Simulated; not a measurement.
Results of a calculation; reference values are marked as such.
Removal energies from the mendelevium ion Md6+, [Rn] 5f(5/2: 6, 7/2: 3), by Delta-SCF beside the eigenvalue of the level emptied. Level of theory: Dirac Kohn-Sham, PBE, spin-unpolarised, spherical densities, finite nucleus; Fermi nuclear charge, rms radius of each element as measured or else 0.836 A^(1/3) + 0.57 fm (a radial shooting solver on a logarithmic mesh with Libxc functionals). Sub-shells are occupied by j as written (lower j first in brackets).

| removed from | final configuration | Delta-SCF (eV) | -eigenvalue (eV) |
|---|---|---|---|
| 5f7/2 | [Rn] 5f(5/2: 6, 7/2: 2) | 98.476 | 88.444 |
| 5f5/2 | [Rn] 5f(5/2: 5, 7/2: 3) | 101.24 | 91.076 |
| 6p3/2 | [Hg] 5f(5/2: 6, 7/2: 3) 6p(1/2: 2, 3/2: 3) | 103.02 | 95.556 |
| 6p1/2 | [Hg] 5f(5/2: 6, 7/2: 3) 6p(1/2: 1, 3/2: 4) | 124.14 | 115.80 |

Time and hardware: 5 timed runs behind this took 0.24 to 0.26 s of wall time each (median 0.25 s), on one thread (processor not recorded).
